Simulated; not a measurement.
Calculated with an electronic-structure code (gas phase, PBE0-D4/def2-TZVP geometries, no zero-point term in ΔE). CBS: MP2 limit from def2 TZ/QZ plus the TZ coupled-cluster correction, frozen cores. Functionals use def2-TZVPP. HSE06 is defined as in plane-wave codes. Each species was taken in one conformer, which may not be the lowest.

Reaction (isomerisation): `CB([SiH3])S` → `[SiH3]CBS`

(1) Is it downhill or uphill in electronic energy at CCSD(T)/CBS, and by how much? (An estimate is asked.)

(2) What do these levels give: BLYP-D4, r2SCAN-D4, B97M-V, HSE06-D4, BHLYP-D4, revPBE, HSE06, HF/def2-SVP, MP2/def2-SVP, CCSD(T)/def2-TZVPP, MP2/def2-QZVPP, HF/CBS(def2)? (Best estimate.)

Largest T1 diagnostic among the species: 0.014.

## Answers

(1) Computed: Downhill: ΔE = -23.0 kJ/mol.

(2) Computed: BLYP-D4 -17.6, r2SCAN-D4 -19.7, B97M-V -16.5, HSE06-D4 -17.0, BHLYP-D4 -24.3, revPBE -12.1, HSE06 -16.9, HF/def2-SVP -25.4, MP2/def2-SVP -22.7, CCSD(T)/def2-TZVPP -23.2, MP2/def2-QZVPP -29.0, HF/CBS(def2) -30.0 kJ/mol.

From BLYP to BHLYP (50 % exact exchange), in def2-TZVPP and without D4, ΔE moves by −7.8 kJ/mol. Leaving LDA and LC-ωPBE aside and taking each functional with its dispersion term where it has one, the values, not all of them listed here, spread over 13.1 kJ/mol, from ωB97M-V to PBE-D4. At CCSD(T), def2-SVP lies +5.8 kJ/mol from the extrapolated value and def2-TZVPP −0.2 kJ/mol.

Wall-clock times of runs on species here (11 atoms): BLYP-D4/def2-TZVPP single point (2 runs), 2.9 to 3.4 s each; PBE0-D4/def2-TZVPP single point (2 runs), 4.2 to 4.9 s each; wB97M-V/def2-TZVPP single point (2 runs), 15 to 19 s each; CCSD(T)/def2-TZVPP single point (2 runs), 5.2 to 7.6 min each. They ran on 2 threads of AMD EPYC 7R32 or Arm Neoverse V1. The hosts were shared, so the times are rough. The program was a development build.
